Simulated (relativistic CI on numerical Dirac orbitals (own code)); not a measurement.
## Pu19+: computed level list

Calculated at this level of theory: Dirac-Coulomb-Breit CI, orbitals from a KLI potential per configuration, a model potential for QED, unscaled Slater integrals (own radial code, finite nucleus).

CI space (outside the closed core [Kr] 4d10 4f14): 5s2 5p6 5d7, 5s2 5p6 5d6 5f, 5s2 5p5 5d8, 5s2 5p6 5d6 6s, 5s2 5p4 5d9, 5s2 5p6 5d6 5g, 5s 5p6 5d8, 5s2 5p6 5d6 6p, 5s2 5p6 5d5 6s2, 5s2 5p6 5d5 5f 6s, 5s2 5p6 5d6 6d, 5p6 5d9, 5s2 5p6 5d5 6p2, 5s2 5p6 5d6 7s, 5s 5p5 5d9, 5s 5p6 5d6 6s2. Levels of other configurations are missing.

The lowest level is 5s2 5p6 5d7 4F_9/2, with 63 % of that term; Hund's rules for 5s2 5p6 5d7 give 4F with J = 9/2, in agreement.

```tsv
No.	Configuration	Term	J	E (eV)	%	Landé g	jj configuration (%)
1	5s2 5p6 5d7	4F	9/2	0.000	63	1.240	5d5/2^3 (97)
2	5s2 5p6 5d7	2P	3/2	2.443	49	1.221	5d5/2^3 (98)
3	5s2 5p6 5d7	2D	5/2	3.915	49	1.236	5d5/2^3 (94)
4	5s2 5p6 5d7	4F	7/2	10.132	87	1.196	5d3/2^3 5d5/2^4 (98)
5	5s2 5p6 5d7	4P	3/2	12.078	35	1.008	5d3/2^3 5d5/2^4 (99)
6	5s2 5p6 5d7	2H	9/2	12.079	35	1.111	5d3/2^3 5d5/2^4 (97)
7	5s2 5p6 5d7	4P	5/2	12.502	58	1.383	5d3/2^3 5d5/2^4 (96)
8	5s2 5p6 5d7	4P	1/2	12.911	53	1.723	5d3/2^3 5d5/2^4 (99)
9	5s2 5p6 5d7	2H	11/2	14.148	100	1.089	5d3/2^3 5d5/2^4 (100)
10	5s2 5p6 5d7	2G	7/2	15.091	49	1.020	5d3/2^3 5d5/2^4 (96)
11	5s2 5p6 5d7	2F	5/2	16.077	65	0.985	5d3/2^3 5d5/2^4 (96)
12	5s2 5p6 5d7	2D	3/2	19.719	85	0.790	5d3/2^3 5d5/2^4 (93)
13	5s2 5p6 5d7	4F	5/2	22.152	58	1.112	5d3/2^2 5d5/2^5 (97)
14	5s2 5p6 5d7	4P	3/2	22.835	37	1.178	5d3/2^2 5d5/2^5 (95)
15	5s2 5p6 5d7	2P	1/2	24.042	53	1.610	5d3/2^2 5d5/2^5 (99)
16	5s2 5p6 5d7	2H	9/2	24.520	60	0.998	5d3/2^2 5d5/2^5 (99)
17	5s2 5p6 5d7	2F	7/2	25.100	50	1.049	5d3/2^2 5d5/2^5 (95)
18	5s2 5p6 5d7	2D	5/2	30.257	72	1.163	5d3/2^2 5d5/2^5 (97)
19	5s2 5p6 5d7	2D	3/2	35.562	56	0.859	5d3/2 5d5/2^6 (97)
20	5s2 5p6 5d6 6s	6D	9/2	106.081	43	1.383	5d5/2^2 6s (92)
21	5s2 5p6 5d6 6s	4D	7/2	108.017	25	1.180	5d5/2^2 6s (96)
22	5s2 5p6 5d6 6s	4P	5/2	108.257	42	1.466	5d5/2^2 6s (93)
23	5s2 5p6 5d6 6s	2P	3/2	109.404	28	1.188	5d5/2^2 6s (94)
24	5s2 5p6 5d6 6s	4P	1/2	112.328	38	2.332	5d5/2^2 6s (81)
25	5s2 5p5 5d8	4G°	11/2	113.615	88	1.258	5p3/2^3 5d5/2^4 (90)
26	5s2 5p5 5d8	4F°	9/2	114.449	46	1.246	5p3/2^3 5d5/2^4 (73)
27	5s2 5p5 5d8	2D°	5/2	114.492	51	1.186	5p3/2^3 5d5/2^4 (86)
28	5s2 5p6 5d6 6s	6D	7/2	115.216	67	1.456	5d3/2^3 5d5/2^3 6s (91)
29	5s2 5p5 5d8	2P°	1/2	115.530	35	1.191	5p3/2^3 5d5/2^4 (70)
30	5s2 5p5 5d8	2F°	7/2	115.974	50	1.231	5p3/2^3 5d5/2^4 (88)
31	5s2 5p6 5d6 6s	6D	9/2	116.278	38	1.256	5d3/2^3 5d5/2^3 6s (90)
32	5s2 5p5 5d8	4D°	7/2	116.698	28	1.288	5p3/2^3 5d5/2^4 (46)
33	5s2 5p6 5d6 6s	6D	3/2	117.035	42	1.541	5d3/2^3 5d5/2^3 6s (91)
34	5s2 5p6 5d6 6s	4D	5/2	117.313	44	1.264	5d3/2^3 5d5/2^3 6s (94)
35	5s2 5p6 5d6 6s	4D	7/2	117.793	46	1.101	5d3/2^3 5d5/2^3 6s (98)
36	5s2 5p6 5d6 6s	4D	1/2	117.867	49	1.058	5d3/2^3 5d5/2^3 6s (92)
37	5s2 5p5 5d8	2P°	3/2	118.159	21	1.322	5p3/2^3 5d5/2^4 (49)
38	5s2 5p6 5d6 6s	4G	11/2	118.252	54	1.200	5d3/2^3 5d5/2^3 6s (100)
39	5s2 5p6 5d6 6s	4H	13/2	118.563	72	1.186	5d3/2^3 5d5/2^3 6s (98)
40	5s2 5p6 5d6 5f	4G°	9/2	119.443	23	1.104	5d5/2^2 5f5/2 (86)
41	5s2 5p6 5d6 5f	6G°	11/2	119.695	26	1.208	5d5/2^2 5f5/2 (73)
42	5s2 5p6 5d6 6s	2G	9/2	119.745	43	1.053	5d3/2^3 5d5/2^3 6s (98)
43	5s2 5p6 5d6 6s	2H	11/2	119.964	52	1.056	5d3/2^3 5d5/2^3 6s (99)
44	5s2 5p5 5d8	2D°	5/2	120.236	15	1.233	5d5/2^2 5f5/2 (58)
45	5s2 5p6 5d6 6s	4F	5/2	120.297	33	1.145	5d3/2^3 5d5/2^3 6s (91)
46	5s2 5p6 5d6 6s	4F	3/2	120.506	51	0.743	5d3/2^3 5d5/2^3 6s (96)
47	5s2 5p6 5d6 6s	4D	7/2	120.577	30	1.190	5d3/2^3 5d5/2^3 6s (97)
48	5s2 5p6 5d6 6s	4G	5/2	121.007	25	1.006	5d3/2^3 5d5/2^3 6s (95)
49	5s2 5p6 5d6 5f	6G°	13/2	121.083	35	1.247	5d5/2^2 5f7/2 (56)
50	5s2 5p6 5d6 5f	4D°	3/2	121.318	27	1.287	5d5/2^2 5f5/2 (88)
51	5s2 5p6 5d6 5f	6D°	5/2	121.363	15	1.255	5d5/2^2 5f5/2 (70)
52	5s2 5p6 5d6 5f	4D°	1/2	121.539	54	0.456	5d5/2^2 5f5/2 (81)
53	5s2 5p6 5d6 5f	4F°	7/2	121.765	15	1.180	5d5/2^2 5f5/2 (55)
54	5s2 5p5 5d8	2P°	3/2	122.761	21	1.154	5p3/2^3 5d5/2^4 (45)
55	5s2 5p6 5d6 5f	4G°	9/2	122.845	18	1.185	5d5/2^2 5f5/2 (59)
56	5s2 5p6 5d6 6s	4P	1/2	122.884	65	2.144	5d3/2^3 5d5/2^3 6s (86)
57	5s2 5p6 5d6 6s	4D	3/2	122.937	40	1.374	5d3/2^3 5d5/2^3 6s (90)
58	5s2 5p6 5d6 5f	4F°	5/2	123.316	17	1.077	5d5/2^2 5f5/2 (38)
59	5s2 5p6 5d6 6s	4D	5/2	123.381	29	1.258	5d3/2^3 5d5/2^3 6s (83)
60	5s2 5p6 5d6 5f	4F°	7/2	123.443	18	1.224	5d5/2^2 5f7/2 (46)
61	5s2 5p6 5d6 5f	4F°	3/2	123.560	16	0.975	5p3/2^3 5d5/2^4 (30)
62	5s2 5p6 5d6 5f	4F°	7/2	123.589	32	1.164	5d5/2^2 5f5/2 (49)
63	5s2 5p6 5d6 6s	2G	9/2	123.638	45	1.156	5d3/2^3 5d5/2^3 6s (92)
64	5s2 5p6 5d6 5f	6H°	15/2	123.774	40	1.221	5d5/2^2 5f7/2 (92)
65	5s2 5p6 5d6 6s	2G	7/2	123.904	38	1.024	5d3/2^3 5d5/2^3 6s (94)
66	5s2 5p6 5d6 6s	2P	1/2	124.061	47	0.694	5d3/2^3 5d5/2^3 6s (82)
67	5s2 5p6 5d6 5f	4H°	13/2	124.118	25	1.098	5d5/2^2 5f5/2 (64)
68	5s2 5p6 5d6 6s	2F	7/2	124.511	46	1.129	5d3/2^3 5d5/2^3 6s (94)
69	5s2 5p6 5d6 6s	2D	3/2	124.556	39	1.010	5d3/2^3 5d5/2^3 6s (89)
70	5s2 5p6 5d6 6s	2F	5/2	124.919	61	0.955	5d3/2^3 5d5/2^3 6s (96)
```

Energies count from the lowest computed level; ° marks odd parity. Filled j subshells are mostly left out of the jj labels.

The mean weight of the leading LS term, summed over parents, in these 70 levels is 44 %, and that of the leading jj configuration (from the same eigenvectors) 85 %, so the LS labels are nominal.

At this charge energies of transitions that change n are usually good to better than 1 %, and those within a shell (Δn = 0) to a few per cent. Terms inside the open d or f shell come out too wide with unscaled integrals, by 10 to 20 % near the neutral atom and by less at high charge.

LS names give the leading component of a level, which can be under half, so a name can repeat, a term be missing and a line seem to break the LS rules.

Cost: the run behind this took 3.6 s on one thread (processor not recorded).
